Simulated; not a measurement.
Q: Species: Th34+. Configuration: [Kr] 4d10 4f10. Method: Dirac Kohn-Sham, BLYP, spin-unpolarised, spherical densities, finite nucleus; open shells fill j = l - 1/2 first; Fermi nuclear charge, rms radius 5.7848 fm; computed with a radial shooting solver on a logarithmic mesh with Libxc functionals. Some entries of the table are withheld. Estimate them.

orbital  occ.  eigenvalue (hartree)  r(max) (bohr)  <r^2> (bohr^2)
1s1/2       2             -4073.035       0.008453       0.0002787
2s1/2       2             -788.7240        0.05020        0.004118
2p1/2       2                   (1)        0.03600        0.002847
2p3/2       4                   (2)        0.04468        0.004013
3s1/2       2                   (3)         0.1414         0.02651
3p1/2       2             -216.2092         0.1310         0.02383
3p3/2       4             -187.1312         0.1482         0.02990
3d3/2       4             -167.6085         0.1141         0.02247
3d5/2       6             -161.6256         0.1187         0.02409
4s1/2       2             -85.89783         0.3118          0.1186
4p1/2       2             -80.43526            (4)          0.1177
4p3/2       4             -72.43754            (5)          0.1418
4d3/2       4                   (6)         0.3254          0.1382
4d5/2       6                   (7)         0.3343          0.1453
4f5/2       6             -50.75855         0.2801             (8)
4f7/2       4             -50.33271         0.2837             (9)
5s1/2       0             -43.44857         0.6055          0.4121
5p1/2       0             -41.04333           (10)          0.4272
5p3/2       0             -38.30074           (11)          0.4929

A: 
(1) 2p1/2 eigenvalue (hartree): -762.3343
(2) 2p3/2 eigenvalue (hartree): -636.0556
(3) 3s1/2 eigenvalue (hartree): -228.3164
(4) 4p1/2 r(max) (bohr): 0.3074
(5) 4p3/2 r(max) (bohr): 0.3391
(6) 4d3/2 eigenvalue (hartree): -63.64376
(7) 4d5/2 eigenvalue (hartree): -62.10153
(8) 4f5/2 <r^2> (bohr^2): 0.1293
(9) 4f7/2 <r^2> (bohr^2): 0.1323
(10) 5p1/2 r(max) (bohr): 0.6142
(11) 5p3/2 r(max) (bohr): 0.6641

Cost: the calculation behind this took 0.13 s of wall time on one thread (processor not recorded).
